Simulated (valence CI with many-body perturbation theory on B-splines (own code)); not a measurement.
## E1 line list for W IV

Calculated by relativistic CI+MBPT: three valence electrons over a frozen Dirac-Fock core [Xe] 4f14, a basis of 9 s, 9 p, 10 d, 8 f, 5 g, 3 h, 1 i functions for each j, with the one-electron correlation potential Σ1, the two-electron term Σ2, the three-electron term Σ3, Breit, model QED; selected CI, second order for the rest, scaled by the run's own slope (own B-spline code, finite nucleus).

Against 53 firmly paired measured levels this calculation errs by 1247 cm⁻¹ on average and by 2882 at most. With 11 doubtful pairs counted in, the figures over all 64 are 1259 and 2882. The measured levels come from a selection out of J. Phys. B 45, 035001 (2012).

Lines 1 to 50 of 237 in falling wavelength, among levels below 14.426 eV, chosen from the strongest by gf and those to the six lowest levels. Wavelengths and rates use the calculated energies, and at a given line strength a rate goes as λ⁻³, so a wrong wavelength makes a wrong rate. Electric multipoles are in the length gauge with retardation, E1 and E2 with the static RPA response of the core. Weak lines are less certain than strong ones. Lines between different terms over intervals too small for the method are left out, as are lines whose strength nearly cancels. Where a level lies close to another of its J and parity, the split of strength between their lines is uncertain. The highest levels of a list are the least certain.

Where both levels of a line are paired with measured ones, from J. Phys. B 45, 035001 (2012), the wavelength that these give stands beside the calculated one, and Miss is how far the calculated wavelength lies from it. The measured values were transcribed from the pages of the source, so a misread entry can't be ruled out. A question mark means that the comparison is doubtful, for a reason given below the table.

Names give the largest LS component (configuration and term), which can be under half, so a name can repeat, a term be missing and a line seem to break the LS rules; names also repeat where a configuration has a term twice. Letters in brackets count levels of one name in rising energy.

```
λ vac (Å)  λ from measured levels  Miss (%)               Upper          Lower   A (s⁻¹)  S (a.u.)
     2430                    2377      +2.2  5d2.6p 2F°_5/2 [a]  5d2.6s 2P_3/2  3.37e+07  1.43e+00
     2219                    2175      +2.0  5d2.6p 2F°_5/2 [b]  5d2.6s 2P_3/2  3.87e+07  1.25e+00
     2185                    2165     +0.94  5d2.6p 4G°_9/2 [a]  5d2.6s 2F_7/2  6.44e+07  3.31e+00
     2169                    2135    +1.6 ?  5d2.6p 4F°_5/2 [b]  5d2.6s 2D_3/2  3.09e+07  9.34e-01
     2162                    2139    +1.1 ?      5d2.6p 4G°_7/2  5d2.6s 2F_5/2  2.36e+07  9.43e-01
     2129                    2106      +1.1      5d2.6p 4F°_7/2  5d2.6s 2F_7/2  7.22e+07  2.75e+00
     2104                    2074    +1.5 ?  5d2.6p 4G°_9/2 [b]  5d2.6s 2G_9/2  3.37e+07  1.55e+00
     2091                    2065    +1.3 ?  5d2.6p 4F°_5/2 [a]  5d2.6s 2F_5/2  6.60e+07  1.79e+00
     2025                    1998      +1.3  5d2.6p 2F°_7/2 [a]  5d2.6s 2F_7/2  3.01e+07  9.87e-01
     1998                    1980   +0.89 ?  5d2.6p 2F°_7/2 [b]  5d2.6s 2G_7/2  8.90e+07  2.80e+00
     1996                    1956    +2.0 ?      5d2.6p 2D°_3/2  5d2.6s 4P_5/2  5.91e+07  9.28e-01
     1996                    1992     +0.18      5d2.6p 4G°_5/2  5d2.6s 4F_5/2  1.05e+08  2.48e+00
     1974                    1979   -0.24 ?  5d2.6p 4D°_3/2 [a]  5d2.6s 4P_5/2  1.24e+08  1.88e+00
     1949                    1930    +1.0 ?  5d2.6p 2F°_7/2 [b]  5d2.6s 2G_9/2  6.31e+07  1.84e+00
     1945                    1928     +0.91      5d2.6p 2H°_9/2  5d2.6s 2G_7/2  8.45e+07  3.07e+00
     1926                    1907    +1.0 ?  5d2.6p 4G°_9/2 [b]  5d2.6s 2F_7/2  4.29e+07  1.51e+00
     1920                    1901    +1.0 ?  5d2.6p 4F°_5/2 [b]  5d2.6s 2F_5/2  7.30e+07  1.53e+00
     1919                    1916   +0.15 ?  5d2.6p 4D°_3/2 [a]  5d2.6s 4P_3/2  5.88e+07  8.20e-01
     1912                    1889      +1.2  5d2.6p 4D°_1/2 [a]  5d2.6s 4P_1/2  2.74e+08  1.89e+00
     1907                    1882    +1.4 ?  5d2.6p 2G°_7/2 [b]  5d2.6s 2G_7/2  6.99e+07  1.92e+00
     1905                    1901     +0.21      5d2.6p 4G°_5/2  5d2.6s 4F_3/2  2.81e+08  5.76e+00
     1899                    1880      +1.0      5d2.6p 2H°_9/2  5d2.6s 2G_9/2  2.02e+08  6.83e+00
     1887                    1870     +0.90      5d2.6p 4S°_3/2  5d2.6s 2D_5/2  2.85e+08  3.78e+00
     1887                    1866      +1.1      5d2.6p 2S°_1/2  5d2.6s 4P_3/2  1.36e+08  9.03e-01
     1877                    1856    +1.1 ?  5d2.6p 4D°_5/2 [a]  5d2.6s 4P_5/2  1.06e+08  2.07e+00
     1876                    1855      +1.1  5d2.6p 2G°_7/2 [a]  5d2.6s 2F_7/2  1.02e+08  2.67e+00
     1870                    1854     +0.84  5d2.6p 2F°_5/2 [a]  5d2.6s 2F_7/2  7.38e+07  1.43e+00
     1868                    1844      +1.3  5d2.6p 2F°_5/2 [b]  5d2.6s 2D_5/2  1.16e+08  2.24e+00
     1864                    1858     +0.30      5d2.6p 4G°_7/2  5d2.6s 4F_7/2  1.93e+08  4.94e+00
     1863                    1836    +1.5 ?  5d2.6p 2G°_7/2 [b]  5d2.6s 2G_9/2  8.40e+07  2.14e+00
     1856                    1859   -0.18 ?  5d2.6p 4D°_3/2 [a]  5d2.6s 2F_5/2  8.67e+07  1.09e+00
     1835                    1825     +0.57      5d2.6p 4F°_3/2  5d2.6s 4F_5/2  2.56e+08  3.13e+00
     1827                    1801      +1.5  5d2.6p 4D°_5/2 [a]  5d2.6s 4P_3/2  1.02e+08  1.85e+00
     1810                    1802     +0.47  5d2.6p 4F°_5/2 [a]  5d2.6s 4F_7/2  2.74e+08  4.82e+00
     1798                    1792     +0.36  5d2.6p 4G°_9/2 [a]  5d2.6s 4F_9/2  2.89e+08  8.29e+00
     1794                    1777     +0.98  5d2.6p 4D°_3/2 [b]  5d2.6s 4P_3/2  2.33e+08  2.66e+00
     1785                    1761    +1.4 ?  5d2.6p 2F°_7/2 [a]  5d2.6s 2F_5/2  6.84e+07  1.54e+00
     1763                    1742    +1.2 ?  5d2.6p 2G°_7/2 [a]  5d2.6s 4P_5/2  3.46e+07  7.48e-01
     1761                    1751     +0.53      5d2.6p 4F°_7/2  5d2.6s 4F_9/2  2.89e+08  6.23e+00
     1758                    1748     +0.57      5d2.6p 4F°_3/2  5d2.6s 4F_3/2  1.84e+08  1.98e+00
     1758                    1751     +0.41      5d2.6p 4P°_3/2  5d2.6s 2D_5/2  1.36e+08  1.45e+00
     1758                    1742   +0.93 ?  5d2.6p 2F°_5/2 [a]  5d2.6s 4P_5/2  1.66e+08  2.67e+00
     1753                    1741     +0.65      5d2.6p 2H°_9/2  5d2.6s 2F_7/2  7.89e+07  2.10e+00
     1739                    1728   +0.64 ?  5d2.6p 4D°_3/2 [b]  5d2.6s 2F_5/2  1.80e+08  1.87e+00
     1737                    1732     +0.32      5d2.6p 4G°_7/2  5d2.6s 4F_5/2  3.08e+08  6.36e+00
     1731                    1719     +0.66  5d2.6p 4D°_1/2 [b]  5d2.6s 4P_1/2  1.85e+08  9.46e-01
     1723                    1701      +1.3  5d2.6p 2F°_5/2 [b]  5d2.6s 2D_3/2  2.22e+08  3.36e+00
     1722                    1704    +1.1 ?  5d2.6p 2G°_7/2 [b]  5d2.6s 2F_7/2  1.59e+08  3.20e+00
     1692                    1680   +0.71 ?  5d2.6p 2F°_7/2 [b]  5d2.6s 4P_5/2  1.17e+08  2.24e+00
     1691                    1683     +0.48  5d2.6p 4F°_5/2 [a]  5d2.6s 4F_5/2  1.08e+08  1.55e+00
```

Over the 29 lines with a measured wavelength and no question mark the mean size of the miss is 0.88 %, the median 0.90 % and the largest 2.2 %. With the 21 doubtful ones counted in, the figures over all 50 are 0.95 %, 0.99 % and 2.2 %.

Doubtful pairings, in cm⁻¹ above the measured ground level. Weight is the share of the computed level that has the source's configuration and term, or its configuration where the label shows no term; it is summed over the four largest components and can fall short. A dash means that none of the four has the name.

| Level | Label in the source | Measured | Computed | Difference | Weight % | Doubt |
| --- | --- | --- | --- | --- | --- | --- |
| 5d2.6s 2F_5/2 | 5d2 6s 4P | 46087.6 | 47881.6 | +1794 | 22 | the computed level leads with another term |
| 5d2.6s 4P_5/2 | 5d2 6s 2F | 49337.0 | 51103.8 | +1767 | 37 | the computed level leads with another term |
| 5d2.6p 4F°_5/2 [b] | 5d2(3P) 6p 4D° | 98691.8 | 99959.1 | +1267 | – | the computed level leads with another term |
| 5d2.6p 2D°_3/2 | 5d2(3F) 6p 2D° | 100449.9 | 101201.2 | +751 | 51 | several other levels of its configuration are doubtful pairs |
| 5d2.6p 4D°_3/2 [a] | 5d2(1D) 6p 2D° | 99867.2 | 101757.9 | +1891 | 10 | the computed level leads with another term; another computed level of its J and parity would differ by only +1334 |
| 5d2.6p 4G°_9/2 [b] | 5d2(3F) 6p 4F° | 105263.4 | 106429.2 | +1166 | 22 | the computed level leads with another term |
| 5d2.6p 2F°_7/2 [b] | 5d2(1G) 6p 2G° | 108872.0 | 110216.2 | +1344 | – | the computed level leads with another term |
| 5d2.6p 2G°_7/2 [b] | 5d2(3F) 6p 4D° | 111515.2 | 112591.5 | +1076 | 27 | the computed level leads with another term |

Run time: the run behind this took 3.1 min of wall time on one thread of Intel Xeon at 2.3 GHz. The host was shared with other jobs, which can slow a run.
